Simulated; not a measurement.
Reaction (hydrogenolysis of a Zn–C bond): `[CH3][Zn][CH2]O` + H₂ → `[CH3][ZnH]` + CH₃OH

Calculated with an electronic-structure code (gas phase, PBE0-D4/def2-TZVP geometries, no zero-point term in ΔE). CCSD(T)/CBS is the MP2 limit (def2-TZVPP, def2-QZVPP) plus CCSD(T) − MP2 in def2-TZVPP, frozen cores. This one scheme is used for every species. Functionals use def2-TZVPP. B3LYP here is the variant with VWN-RPA as its local correlation; programs differ in this. Scalar relativity is left out up to krypton. Each species was taken in one conformer, which may not be the lowest.

```tsv
level	ΔE (kJ/mol)
PBE-D4	-52.4
PBE0-D4	-62.9
B3LYP-D4	-61.6
ωB97M-V	-62.8
B3LYP	-66.5
CCSD(T)/def2-TZVPP	-62.7
HF/CBS(def2)	-96.8
CCSD/CBS(def2)	-64.4
```

Q: What does CCSD(T)/CBS give? (Estimate.)

A: The calculation gave: -58.2 kJ/mol. The listed levels differ from it by 5.8, -4.7, -3.4, -4.6, -8.3, -4.5, -38.6, -6.2 kJ/mol.

Largest T1 diagnostic among the species: 0.014.

From PBE to PBE0 (25 % exact exchange), in def2-TZVPP and without D4, ΔE moves by −10.2 kJ/mol. The D4 term adds +4.9 kJ/mol with B3LYP and +2.7 kJ/mol with PBE0; it sums over pairs of atoms, weighted by their polarisabilities, and B3LYP, whose exchange is more repulsive, gets the larger term. In def2-TZVPP, CCSD(T) changes the Hartree–Fock value by +34.4 kJ/mol (the triples alone add +6.2 kJ/mol) and MP2 changes it by +41.3 kJ/mol.

CCSD(T)/CBS has its own doubt, a few kJ/mol, so smaller differences from it don't rank the levels.

Wall-clock times of runs on species here (2 to 10 atoms): PBE0-D4/def2-TZVPP single point (4 runs), 0.05 to 3 s each on 2 to 4 threads; CCSD(T)/def2-QZVPP single point (2 runs), 0.15 to 87 s each on 2 threads. They ran on Arm Neoverse V1 or Arm Neoverse V2 (where recorded). Some hosts were shared with other jobs. The program was a development build.
